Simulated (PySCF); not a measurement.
**TDDFT excited states: C6H8FNSi**

C₆H₈FNSi.
SMILES: `C=C[SiH2]n1ccc(F)c1`

Theory: PySCF 2.14.0, density-fitted response routines, TDDFT CAM-B3LYP/def2-SVPD, vertical, gas phase, core orbitals frozen in the response. Isolated species at its PBE0-D3(BJ)/def2-SVP geometry (one conformer only). Torsions of this conformer, `[CH2:1]=[CH:2][SiH2:3][n:4]1[cH:5][cH:6][c:7]([F:8])[cH:9]1`: C1–C2–Si3–N4 -4°, C2–Si3–N4–C5 102°.

Predict the UV-vis stick spectrum at this level.

| state | λ (nm) | E (eV) | f | \|μ\| (D) | main configurations (H = HOMO, L = LUMO) |
| --- | --- | --- | --- | --- | --- |
| S1 | 221.5 | 5.60 | 0.0010 | 0.22 | H→L (97%) |
| S2 | 204.1 | 6.07 | 0.0058 | 0.50 | H→L+1 (80%) |
| S3 | 201.5 | 6.15 | 0.103 | 2.10 | H→L+2 (46%), H→L+3 (42%) |
| S4 | 199.0 | 6.23 | 0.0038 | 0.40 | H-1→L (84%), H-3→L (11%) |
| S5 | 192.4 | 6.45 | 0.0036 | 0.38 | H→L+4 (34%), H→L+5 (30%), H→L+3 (15%) |
| S6 | 189.9 | 6.53 | 0.061 | 1.57 | H-1→L+3 (30%), H-1→L+2 (21%), H→L+8 (9%) |
| S7 | 181.5 | 6.83 | 0.0059 | 0.48 | H-1→L+1 (51%), H-1→L+2 (18%), H→L+7 (10%) |
| S8 | 180.4 | 6.87 | 0.012 | 0.68 | H→L+4 (28%), H→L+2 (19%), H→L+3 (16%) |
| S9 | 175.3 | 7.07 | 0.012 | 0.68 | H→L+7 (29%), H→L+5 (23%), H→L+2 (10%) |
| S10 | 173.5 | 7.15 | 0.0037 | 0.37 | H-3→L (75%), H-1→L (11%) |

Triplets (Tamm–Dancoff): T1 4.12 eV, H→L+3 (46%), H→L+2 (27%); T2 4.20 eV, H-2→L (87%); T3 5.20 eV, H-1→L+3 (42%), H-1→L+2 (25%); T4 5.60 eV, H→L (88%).

The lowest singlet comes at 222 nm (540 kJ/mol) in the ultraviolet; it is very weak; its leading configuration is HOMO→LUMO (97%). The most intense listed level is S3 at 6.15 eV (202 nm, f = 0.103), 0.56 eV above S1. Löwdin shares by element: HOMO carbon 70% or more, nitrogen 10% (atoms not listed hold the other 21%); LUMO carbon 66% or more, silicon 11%, hydrogen 6% or more (atoms not listed hold the other 17%). Of the 10 states listed, 4 reach f = 0.01 and none stays under 0.0005. Orbital energies (eV): HOMO-3 -10.82, HOMO-2 -9.62, HOMO-1 -8.42, HOMO -7.63, LUMO 0.34, LUMO+1 1.13, LUMO+2 1.27. The oscillator strengths of these states sum to 0.213; summed over the whole spectrum of an exact calculation they would give the number of electrons, 74 (Thomas–Reiche–Kuhn). No computed singlet lies in the visible range (380 to 750 nm); the lowest, at 222 nm, stands 2.33 eV above its violet end (3.26 eV). All these states lie below the vertical ionisation energy of 8.33 eV (ΔSCF). Singlets were solved by full linear response, triplets in the Tamm–Dancoff approximation.

Time and hardware: the TDDFT CAM-B3LYP/def2-SVPD run behind this (17 atoms in its input) took 3.9 min on one thread of Arm Neoverse V2, with a peak memory of 1.4 GiB. The host was shared, so the time is rough.
